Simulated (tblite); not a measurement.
C₃H₈OSeSi₂.
Numbering: `[CH3:1][Se:2][C:3]1=[CH:4][O:5][SiH2:6][SiH2:7]1` (hydrogens: H8, H9, H10 on C1; H11 on C4; H12, H13 on Si6; H14, H15 on Si7)

Computed with GFN2-xTB (tblite), gas phase: L-BFGS steps from a force-field or distance-geometry start until the largest atomic force falls under 0.01 eV/Å.

Step 38: E = -576.9728 eV
```
atom  x, y, z in Å  |  force x, y, z in eV/Å
C1      2.8938   -0.1997   -0.4618   -0.019   0.017  -0.028
Se2     1.6373    0.1892   -1.9098   -0.094   0.068  -0.009
C3     -0.0152    0.1977   -0.9276   -0.062  -0.030  -0.008
C4     -1.0940    0.6867   -1.5539    0.015   0.004  -0.009
O5     -2.3324    0.6911   -1.0221    0.040  -0.026   0.037
Si6    -2.6039    0.0767    0.4920    0.067   0.026   0.024
Si7    -0.3830   -0.4944    0.8004   -0.051  -0.036   0.026
H8      2.9350   -1.2749   -0.2995    0.021   0.073   0.065
H9      2.5700    0.3247    0.4311    0.002  -0.030   0.023
H10     3.8626    0.1779   -0.7810    0.011  -0.083   0.011
H11    -1.0629    1.1248   -2.5451   -0.008  -0.022  -0.037
H12    -3.1744    1.2093    1.2218    0.006  -0.052   0.000
H13    -3.5915   -0.9931    0.3267    0.046   0.078  -0.038
H14    -0.0398   -1.9207    0.8698    0.047   0.034  -0.007
H15     0.3942    0.2129    1.8314   -0.020  -0.020  -0.051
```

Step 39: E = -576.9743 eV
```
atom  x, y, z in Å  |  force x, y, z in eV/Å
C1      2.8933   -0.2000   -0.4592   -0.049   0.046  -0.028
Se2     1.6330    0.1868   -1.9059   -0.020   0.072  -0.041
C3     -0.0162    0.2036   -0.9285   -0.048  -0.084   0.078
C4     -1.0949    0.6878   -1.5555   -0.033   0.019  -0.035
O5     -2.3323    0.6899   -1.0210    0.030   0.002   0.008
Si6    -2.6004    0.0760    0.4922   -0.026  -0.017   0.015
Si7    -0.3849   -0.4924    0.7997    0.021  -0.019   0.015
H8      2.9342   -1.2732   -0.2949    0.019   0.015   0.068
H9      2.5748    0.3250    0.4349   -0.010  -0.017   0.022
H10     3.8608    0.1749   -0.7818    0.041  -0.066  -0.004
H11    -1.0655    1.1199   -2.5497   -0.017  -0.014  -0.028
H12    -3.1711    1.2009    1.2303    0.000  -0.018   0.009
H13    -3.5949   -0.9886    0.3196    0.073   0.090  -0.026
H14    -0.0400   -1.9173    0.8666    0.051   0.014  -0.008
H15     0.3998    0.2149    1.8254   -0.030  -0.022  -0.046
```

Step 40: E = -576.9758 eV
```
atom  x, y, z in Å  |  force x, y, z in eV/Å
C1      2.8919   -0.1961   -0.4565   -0.030   0.022  -0.036
Se2     1.6337    0.2043   -1.9044    0.019   0.053  -0.001
C3     -0.0172    0.2056   -0.9300   -0.034  -0.085   0.072
C4     -1.0970    0.6839   -1.5596   -0.042   0.007  -0.025
O5     -2.3348    0.6780   -1.0257    0.022   0.009   0.026
Si6    -2.5962    0.0775    0.4951   -0.108  -0.020  -0.019
Si7    -0.3853   -0.4955    0.7970    0.072  -0.009   0.007
H8      2.9247   -1.2701   -0.2902    0.001   0.033   0.048
H9      2.5790    0.3297    0.4392   -0.013  -0.005   0.015
H10     3.8651    0.1676   -0.7773    0.008  -0.059  -0.006
H11    -1.0686    1.1146   -2.5545   -0.021  -0.013  -0.017
H12    -3.1638    1.2080    1.2285    0.009  -0.024   0.005
H13    -3.5978   -0.9842    0.3308    0.097   0.108  -0.021
H14    -0.0426   -1.9207    0.8573    0.052   0.002  -0.007
H15     0.4046    0.2055    1.8226   -0.032  -0.019  -0.041
```

**Question.** Estimate the geometry and energy of step 41. (The exact step hangs on the optimiser's Hessian estimate; all steps are aligned on step 40, rigid shifts and turns removed.)

**Answer.** E = -576.9776 eV, largest force 0.125 eV/Å
```
atom  x, y, z in Å  |  force x, y, z in eV/Å
C1      2.8894   -0.1918   -0.4546   -0.008   0.000  -0.013
Se2     1.6329    0.2212   -1.9024    0.058   0.030   0.040
C3     -0.0195    0.2063   -0.9299   -0.004  -0.068   0.024
C4     -1.0990    0.6805   -1.5631   -0.043  -0.012  -0.009
O5     -2.3362    0.6680   -1.0290   -0.010   0.028   0.024
Si6    -2.5933    0.0790    0.4969   -0.121  -0.012  -0.028
Si7    -0.3851   -0.4993    0.7951    0.079   0.003  -0.007
H8      2.9155   -1.2656   -0.2844   -0.022   0.026   0.021
H9      2.5831    0.3333    0.4443   -0.012   0.014  -0.009
H10     3.8683    0.1588   -0.7739   -0.019  -0.037  -0.012
H11    -1.0721    1.1083   -2.5600   -0.018  -0.014   0.007
H12    -3.1577    1.2125    1.2279    0.013  -0.013   0.008
H13    -3.5994   -0.9766    0.3382    0.079   0.080  -0.023
H14    -0.0411   -1.9230    0.8495    0.051  -0.024  -0.007
H15     0.4097    0.1964    1.8177   -0.020  -0.001  -0.014
```

The energy changes by -0.0018 eV. The first-order estimate −F·Δx gives -0.0026 eV and the mean of the old and new forces, exact on a quadratic surface, -0.0019 eV. The step makes an angle of 75° with the force vector and moves no atom by more than 0.017 Å.

The cost below is that of the whole relaxation. The run took 2.1 s wall on an Arm Neoverse N1 with one thread (shared host).
